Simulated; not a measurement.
## Energy profile

The step: BH₃S ([BH2][SH]) + CH₄O ([CH3][OH]) → CH₅BO ([BH2][O][CH3]) + H₂S; bonds formed: S2–H5; dative contacts that become bonds: B1–O6; bonds broken: B1–S2, H5–O6 (atoms numbered as in the saddle structure below).

| atom | x (Å) | y (Å) | z (Å) |
| --- | --- | --- | --- |
| B1 | 0.2092 | -0.7296 | -0.7378 |
| S2 | 2.1060 | -0.7001 | 0.0612 |
| H3 | 0.2909 | -0.7424 | -1.9334 |
| H4 | -0.3425 | -1.6488 | -0.1916 |
| H5 | 1.1191 | 0.4126 | 0.3703 |
| O6 | -0.1401 | 0.6153 | -0.1521 |
| C7 | -1.2601 | 0.6769 | 0.7076 |
| H8 | 2.6934 | 0.0160 | -0.9123 |
| H9 | -1.1653 | -0.0288 | 1.5407 |
| H10 | -1.3407 | 1.6932 | 1.0961 |
| H11 | -2.1699 | 0.4355 | 0.1513 |

Electronic energies by CCSD(T) at an estimated basis limit (MP2 extrapolated from triple and quadruple zeta, plus CCSD(T) − MP2 in triple zeta), on PBE0-D4/def2-TZVP structures; CH7BOS, closed shell; no counterpoise correction. Program: an electronic-structure code. Basis: def2-TZVPP and def2-QZVPP. Cores are frozen in the correlated methods. Extrapolation: Hartree–Fock as exp(−7.88 √X), correlation as X^−2.97.

Problem. Give the profile in kJ/mol, counted from the separated reactants. (An estimate is asked for; the value comes from the calculation.)

Solution. By the calculation:
```
                                                                                                                             point  kJ/mol
separated: BH3S (linked as [BH2][SH]; B1, S2, H3, H4, H8; singlet) + CH4O (linked as [CH3][OH]; H5, O6, C7, H9, H10, H11; singlet)     0.0
                                                                                                                   start structure   -43.8
                                                                                                                            saddle    32.6
                                                                                                                     end structure   -58.1
                 separated: CH5BO (linked as [BH2][O][CH3]; B1, H3, H4, O6, C7, H9, H10, H11; singlet) + H2S (S2, H5, H8; singlet)   -51.6
```

No T1 diagnostic of these runs exceeds 0.015.

For scale, one of the runs: CCSD(T)/def2-TZVPP, 233 basis functions, launched by `dft run in.yaml --threads 4 --pin off --events-out ev --progress --plain --max-ram 9574MiB`. Hardware: 4 CPU threads of an Arm Neoverse N1, shared host. Wall time 2.2 min; peak host memory 4.2 GiB.
